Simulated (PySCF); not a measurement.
Ga(H)(OH)(OMe) (CH5GaO2), SMILES C[O][GaH][OH]. Atoms are numbered in the order given.

```xyz
9

Ga    -0.3709     0.5685     0.0000
H     -1.6279     1.4908     0.0000
O      1.3664     1.0615     0.0000
H      1.4728     2.0301     0.0000
O     -0.5828    -1.2121     0.0000
C      0.4995    -2.1239     0.0000
H      0.4443    -2.7820     0.8971
H      0.4443    -2.7820    -0.8971
H      1.4982    -1.6315     0.0000
```
Charge 0, spin multiplicity 1.

Coordinates come from a PBE-D3(BJ)/def2-SVP optimisation. The structure was generated by enumeration; whether it is a known compound was not checked. The values are those of a single conformer.

Two levels are set side by side: PBE/pcSseg-1 (PySCF) and KT2/pcSseg-1 (PySCF). GIAO shifts against H2O (¹⁷O), TMS (¹H), TMS (¹³C) at the same level; non-relativistic, no solvent, atoms listed together averaged. Differences are taken from unrounded values.

| quantity | KT2 | PBE | PBE minus KT2 |
|---|---|---|---|
| δ(¹H) of H2 (ppm) | 5.88 | 5.92 | 0.04 |
| δ(¹⁷O) of O3 (ppm) | 101.7 | 104.7 | 3.0 |
| δ(¹H) of H4 (ppm) | 3.31 | 3.36 | 0.05 |
| δ(¹⁷O) of O5 (ppm) | 103.5 | 108.5 | 5.1 |
| δ(¹³C) of C6 (ppm) | 62.5 | 63.4 | 0.9 |

Rough cost on one machine, each run with all the roots and properties that it gave: KT2 against PBE within a factor of 2.
